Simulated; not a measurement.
Program: an electronic-structure code. Geometries: PBE0-D4/def2-TZVP. ΔE: electronic, gas phase. CCSD(T)/CBS adds triple-zeta CCSD(T) − MP2 to the extrapolated MP2 energy (def2 sets, frozen cores). This one scheme is used for every species. Functionals use def2-TZVPP. Each species was taken in one conformer, which may not be the lowest.

Reaction (substitution at a C–Al bond): `C[CH]([AlH2])CN` + NH₃ → `CC(N)CN` + `[AlH3]`

```csv
level,ΔE (eV)
ωB97M-V,0.39
r2SCAN,0.42
CCSD(T)/def2-TZVPP,0.37
MP2/def2-QZVPP,0.45
```

What does CCSD(T)/CBS give? (Best estimate.)

Computed: +0.42 eV. The listed levels differ from it by -0.03, 0.00, -0.05, 0.03 eV.

Largest T1 diagnostic among the species: 0.009.

In def2-TZVPP, CCSD(T) changes the Hartree–Fock value by +0.13 eV (the triples alone add +0.01 eV) and MP2 changes it by +0.18 eV.

CCSD(T)/CBS has its own doubt, a few kJ/mol and more with outer-core shells, so smaller differences from it don't rank the levels.

Wall times of runs on species here: CCSD(T)/def2-TZVPP single point (4 runs), 0.85 s to 14 min each. They ran on 2 to 4 threads of various AMD EPYC, Arm Neoverse and Intel Xeon processors (where recorded). Some shared hosts; development build.
